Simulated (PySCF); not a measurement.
# Gas-phase XPS of `CBP[SiH3]`, computed

Species: CH₈BPSi.
Cartesian coordinates in Å at the PBE0-D3(BJ)/def2-SVP level; atoms count from 1:
```
atom  x, y, z in Å
C1    -2.1935   -0.2636   -0.4609
B2    -0.8928   -0.0836    0.3844
P3     0.4251    1.2154    0.0637
Si4    2.3325    0.0599    0.3114
H5    -2.3003    0.4059   -1.3259
H6    -2.2237   -1.3083   -0.8221
H7    -3.0824   -0.1616    0.1861
H8    -0.7316   -0.7422    1.3907
H9     0.3700    1.4364   -1.3413
H10    2.4567   -1.1155   -0.6040
H11    3.4932    0.9683    0.0715
H12    2.3492   -0.4124    1.7268
```

Computed, not measured: PySCF, delta-SCF UKS SCAN, pcX-2 on the ionised atom, pcseg-1 elsewhere, spin-free X2C. Vertical ΔSCF values, vacuum level as zero.

Give the core binding energies atom by atom.

```
atom(s)                  environment     level  binding energy (eV)  2p1/2 (eV)  count
     P3  three-coordinate phosphorus      P 1s              2149.27           –      1
    Si4                 SiH3 silicon     Si 1s              1846.61           –      1
     C1    sp3 carbon bound to boron      C 1s               290.19           –      1
     P3  three-coordinate phosphorus   P 2p3/2               135.79      136.68      1
    Si4                 SiH3 silicon  Si 2p3/2               106.84      107.46      1
```

What is the longest wavelength that can ionise P 2p3/2 of P3 vertically?

λ = hc/E = 12398.42 eV Å / 135.79 eV = 91.306 Å.

Not every level is listed. Spin–orbit coupling isn't in the SCF: each 2p doublet comes from a relaxed spin-free hole plus a matrix of the shell (mean-field spin–orbit coupling and the ground-state 2p splitting), with 2p3/2 averaged over its two sublevels. 2p1/2 minus 2p3/2 (ligand field included): P 0.89 eV, Si 0.62 eV. No level of boron is listed. The structure is a single PBE0-D3(BJ)/def2-SVP conformer in the gas phase; no vibrational or solvent corrections.

The run took 53 s wall, 47 s CPU on x86-64 server, one thread, shared host.
